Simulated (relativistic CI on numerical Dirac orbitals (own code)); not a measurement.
Level scheme of Fl3+

Method of calculation: Dirac-Coulomb-Breit CI, separate exchange-only KLI orbitals for each configuration, model QED (radiative potential, 1s self-energy scaled to tabulated hydrogen-like ionisation energies up to Z = 110 and extrapolated), valence Slater integrals scaled by 0.85, P86 correlation energy added to each configuration (own radial code, finite nucleus).

Configuration list (outside the closed core [Rn] 5f14): 6d10.7s, 6d9.7s2, 6d10.7p, 6d10.7d, 6d9.7s.7p, 6d9.7s.6f, 6d10.7f, 6d10.8s, 6d10.8p, 6d10.6f, 6d9.7s.8s. Double excitations out of closed p, d and f shells are left out; levels of such configurations are missing from the list, as are those of other unlisted configurations, and high levels can miss mixing partners.

The lowest level is 6d10.7s 2S_1/2, with 100 % of that term; Hund's rules for 6d10.7s give 2S with J = 1/2, in agreement.

| No. | Configuration | Term | J | E (cm⁻¹) | % | Landé g | jj configuration (%) |
| --- | --- | --- | --- | --- | --- | --- | --- |
| 1 | 6d10.7s | 2S | 1/2 | 0.0 | 100 | 2.002 | 7s (100) |
| 2 | 6d9.7s2 | 2D | 5/2 | 22895.7 | 100 | 1.200 | 6d5/2^5 (100) |
| 3 | 6d9.7s2 | 2D | 3/2 | 55310.0 | 100 | 0.799 | 6d3/2^3 6d5/2^6 (100) |
| 4 | 6d10.7p | 2P° | 1/2 | 82963.3 | 96 | 0.661 | 7p1/2 (96) |
| 5 | 6d9.7s.7p | 4P° | 5/2 | 90792.2 | 46 | 1.393 | 6d5/2^5 7s 7p1/2 (99) |
| 6 | 6d9.7s.7p | 4F° | 7/2 | 100875.3 | 44 | 1.253 | 6d5/2^5 7s 7p1/2 (97) |
| 7 | 6d9.7s.7p | 2F° | 5/2 | 103833.8 | 41 | 1.079 | 6d5/2^5 7s 7p1/2 (92) |
| 8 | 6d9.7s.7p | 4D° | 3/2 | 104656.3 | 28 | 1.187 | 6d5/2^5 7s 7p1/2 (91) |
| 9 | 6d9.7s.7p | 4F° | 3/2 | 125257.5 | 75 | 0.544 | 6d3/2^3 6d5/2^6 7s 7p1/2 (97) |
| 10 | 6d9.7s.7p | 2F° | 5/2 | 137263.9 | 46 | 1.000 | 6d3/2^3 6d5/2^6 7s 7p1/2 (92) |
| 11 | 6d10.7p | 2P° | 3/2 | 139355.3 | 48 | 1.236 | 7p3/2 (48) |
| 12 | 6d9.7s.7p | 4D° | 1/2 | 141498.1 | 65 | 0.525 | 6d3/2^3 6d5/2^6 7s 7p1/2 (87) |
| 13 | 6d10.7p | 2P° | 3/2 | 143107.2 | 41 | 1.318 | 6d3/2^3 6d5/2^6 7s 7p1/2 (43) |
| 14 | 6d9.7s.7p | 4F° | 9/2 | 151155.8 | 100 | 1.334 | 6d5/2^5 7s 7p3/2 (100) |
| 15 | 6d9.7s.7p | 2D° | 5/2 | 158343.9 | 43 | 1.342 | 6d5/2^5 7s 7p3/2 (96) |
| 16 | 6d9.7s.7p | 4D° | 7/2 | 158450.1 | 68 | 1.348 | 6d5/2^5 7s 7p3/2 (99) |
| 17 | 6d9.7s.7p | 2P° | 3/2 | 161265.8 | 37 | 1.282 | 6d5/2^5 7s 7p3/2 (90) |
| 18 | 6d9.7s.7p | 2P° | 1/2 | 164589.1 | 82 | 1.006 | 6d5/2^5 7s 7p3/2 (90) |
| 19 | 6d9.7s.7p | 2F° | 7/2 | 171396.5 | 77 | 1.169 | 6d5/2^5 7s 7p3/2 (92) |
| 20 | 6d9.7s.7p | 2P° | 3/2 | 173431.4 | 70 | 1.229 | 6d5/2^5 7s 7p3/2 (89) |
| 21 | 6d9.7s.7p | 2D° | 5/2 | 175773.0 | 68 | 1.156 | 6d5/2^5 7s 7p3/2 (92) |
| 22 | 6d9.7s.7p | 4P° | 1/2 | 184594.4 | 67 | 1.890 | 6d3/2^3 6d5/2^6 7s 7p3/2 (96) |
| 23 | 6d9.7s.7p | 4D° | 3/2 | 189502.3 | 45 | 1.249 | 6d3/2^3 6d5/2^6 7s 7p3/2 (96) |
| 24 | 6d9.7s.7p | 4D° | 5/2 | 192057.0 | 29 | 1.155 | 6d3/2^3 6d5/2^6 7s 7p3/2 (96) |
| 25 | 6d9.7s.7p | 2F° | 7/2 | 192687.3 | 69 | 1.183 | 6d3/2^3 6d5/2^6 7s 7p3/2 (94) |
| 26 | 6d9.7s.7p | 2P° | 1/2 | 205140.1 | 84 | 0.581 | 6d3/2^3 6d5/2^6 7s 7p3/2 (96) |
| 27 | 6d9.7s.7p | 2F° | 5/2 | 205976.2 | 63 | 0.987 | 6d3/2^3 6d5/2^6 7s 7p3/2 (94) |
| 28 | 6d10.8s | 2S | 1/2 | 208754.1 | 100 | 2.002 | 8s (100) |
| 29 | 6d9.7s.7p | 2D° | 3/2 | 209799.4 | 76 | 0.888 | 6d3/2^3 6d5/2^6 7s 7p3/2 (94) |
| 30 | 6d10.7d | 2D | 3/2 | 220226.1 | 99 | 0.800 | 7d3/2 (99) |
| 31 | 6d10.7d | 2D | 5/2 | 224052.0 | 98 | 1.201 | 7d5/2 (98) |
| 32 | 6d9.7s.8s | 4D | 7/2 | 227881.4 | 100 | 1.429 | 6d5/2^5 7s 8s (100) |
| 33 | 6d9.7s.8s | 2D | 5/2 | 230719.5 | 52 | 1.281 | 6d5/2^5 7s 8s (99) |
| 34 | 6d10.8p | 2P° | 1/2 | 233051.9 | 99 | 0.666 | 8p1/2 (99) |
| 35 | 6d9.7s.8s | 2D | 3/2 | 235833.0 | 67 | 0.926 | 6d5/2^5 7s 8s (96) |
| 36 | 6d9.7s.8s | 2D | 5/2 | 237944.7 | 77 | 1.237 | 6d5/2^5 7s 8s (95) |
| 37 | 6d10.6f | 2F° | 7/2 | 244074.4 | 97 | 1.143 | 6f7/2 (97) |
| 38 | 6d10.6f | 2F° | 5/2 | 244833.5 | 98 | 0.858 | 6f5/2 (98) |
| 39 | 6d10.8p | 2P° | 3/2 | 249613.8 | 97 | 1.333 | 8p3/2 (97) |
| 40 | 6d9.7s.6f | 4P° | 1/2 | 258704.1 | 94 | 2.509 | 6d5/2^5 7s 6f5/2 (95) |
| 41 | 6d9.7s.6f | 4P° | 3/2 | 260291.8 | 74 | 1.588 | 6d5/2^5 7s 6f5/2 (77) |
| 42 | 6d9.7s.6f | 4H° | 13/2 | 261413.6 | 100 | 1.231 | 6d5/2^5 7s 6f7/2 (100) |
| 43 | 6d9.7s.8s | 4D | 1/2 | 261814.3 | 100 | -0.003 | 6d3/2^3 6d5/2^6 7s 8s (100) |
| 44 | 6d9.7s.6f | 4D° | 5/2 | 262406.9 | 44 | 1.434 | 6d5/2^5 7s 6f7/2 (58) |
| 45 | 6d9.7s.8s | 4D | 3/2 | 263456.7 | 63 | 1.052 | 6d3/2^3 6d5/2^6 7s 8s (99) |

Energies count from the lowest computed level; ° marks odd parity. Filled j subshells are mostly left out of the jj labels.

The mean weight of the leading LS term, summed over parents, in these 45 levels is 73 %, and that of the leading jj configuration (from the same eigenvectors) 92 %, so jj coupling describes them better and the LS labels are nominal.

For a near-neutral ion this model can misplace configurations by up to about 10,000 cm⁻¹ (more where the count of f electrons changes) and terms by 10 to 25 % of their spread. Rates follow the energies as ν³ (E1, M1) or ν⁵ (E2), so they and the lifetimes can be off by large factors. The fine structure of a lone outer electron comes out too small, for d and f at times inverted, and misplaced configurations move strength between like terms.

LS names give the leading component of a level, which can be under half, so a name can repeat, a term be missing and a line seem to break the LS rules.

Run time: the run behind this took 2.7 s of wall time on one thread of Arm Neoverse N1. The host was shared with other jobs.
